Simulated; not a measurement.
Reactions of `N[SiH2][AlH][SiH2]S`.

Gas-phase electronic energies from the program, PBE0-D4/def2-TZVP geometries. CCSD(T)/CBS is the MP2 limit (def2-TZVPP, def2-QZVPP) plus CCSD(T) − MP2 in def2-TZVPP, frozen cores. This one scheme is used for every species. Functionals use def2-TZVPP. Elements past krypton have def2 core potentials. For Te outer-core shells are correlated without core-valence functions, which leaves a few kJ/mol of doubt a bond. One conformer a species, not always the lowest. Close contacts that the SMILES don't draw, and that count in the energies: S···Al 2.50 Å in `N[SiH2][AlH][SiH2]S`.

| reaction | CCSD/CBS(def2) (kcal/mol) | B2PLYP (kcal/mol) |
| --- | --- | --- |
| `N[SiH2][AlH][SiH2]S` + `OCS` → `SCO[SiH2]S` + `N[SiH2][AlH2]` | -20.9 | -21.3 |
| `N[SiH2][AlH][SiH2]S` + `B[TeH]` → `B[Te][SiH2]N` + `[AlH2][SiH2]S` | -12.0 | -11.4 |
| `N[SiH2][AlH][SiH2]S` + H₂O → `O[SiH2]S` + `N[SiH2][AlH2]` | -18.8 | -20.3 |
| `N[SiH2][AlH][SiH2]S` + `N=C(F)S` → `N=C(F)S[SiH2]N` + `[AlH2][SiH2]S` | -14.0 | -13.8 |
| `N[SiH2][AlH][SiH2]S` + `N[SiH](S)Cl` → `N[SiH2]S[SiH](N)Cl` + `[AlH2][SiH2]S` | -15.8 | -15.0 |
| `N[SiH2][AlH][SiH2]S` + `[SiH3]S` → `[SiH3]S[SiH2]S` + `N[SiH2][AlH2]` | -10.9 | -10.1 |
| `N[SiH2][AlH][SiH2]S` + ethanol → `CCO[SiH2]N` + `[AlH2][SiH2]S` | -24.9 | -25.0 |
| `N[SiH2][AlH][SiH2]S` + silanol → `N[SiH2]O[SiH3]` + `[AlH2][SiH2]S` | -29.0 | -28.9 |
| `N[SiH2][AlH][SiH2]S` + `BOCF` → `FCOB[SiH2]S` + `N[SiH2][AlH2]` | 10.6 | 10.6 |

(1) Give the CCSD(T)/CBS values in the same order. (Estimate.)

Largest T1 diagnostic: 0.015, for `B[TeH]`.

Results:

(1) Computed: -19.4, -10.9, -16.7, -12.7, -15.0, -10.0, -23.0, -26.7, 12.0 kcal/mol.

Wall-clock times of runs on species here (3 to 14 atoms): PBE0-D4/def2-TZVPP single point (21 runs), 0.2 to 5.5 s each on 2 to 4 threads, plus one NVIDIA H100 GPU for 2 of the runs; CCSD(T)/def2-QZVPP single point (2 runs), 1.4 s to 7.5 min each on 2 threads. They ran on various AMD EPYC, Arm Neoverse and Intel Xeon processors (where recorded). Some hosts and some GPUs were shared with other jobs. The program was a development build.
